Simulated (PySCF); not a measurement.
# Radial density of Np²⁺ (neptunium, charge +2)

UHF, [Rn] 5f4 7p1, one real determinant (an excited configuration). Calculation: PySCF 2.14, in cc-pVDZ-X2C; the spin-free X2C one-electron Hamiltonian (Gaussian nucleus).

| r (bohr) | 4πr²ρ (e/bohr) | 4πr²(ρα − ρβ) |
| --- | --- | --- |
| 0.0110 | 132.3 | 0.0019 |
| 0.0184 | 118.6 | 0.0047 |
| 0.0310 | 165.9 | 0.0058 |
| 0.0521 | 169.6 | -0.0033 |
| 0.0877 | 153.5 | 0.0563 |
| 0.147 | 151.7 | 0.4306 |
| 0.248 | 119.7 | 0.8026 |
| 0.417 | 74.54 | 0.0134 |
| 0.702 | 38.65 | 2.0074 |
| 1.18 | 15.66 | 3.4585 |
| 1.99 | 5.381 | 0.9430 |
| 3.34 | 0.5365 | 0.3019 |
| 5.62 | 0.1635 | 0.1630 |
| 9.45 | 0.005672 | 0.0057 |

Densities and radii are taken from the X2C orbitals without a picture-change correction, which distorts them close to the nucleus.

⟨L²⟩ = 36.03 against 56 for a pure K term, so this real determinant mixes terms. Spin-orbit coupling, absent here, splits the open shell strongly.

Problem. Where is the radial spin density 4πr²(ρα − ρβ) most negative, and why is it negative at all?

Solution. Around r = 0.0521 bohr, down to -0.0033 e/bohr: exchange with the open shell polarises the paired shells in an unrestricted calculation.
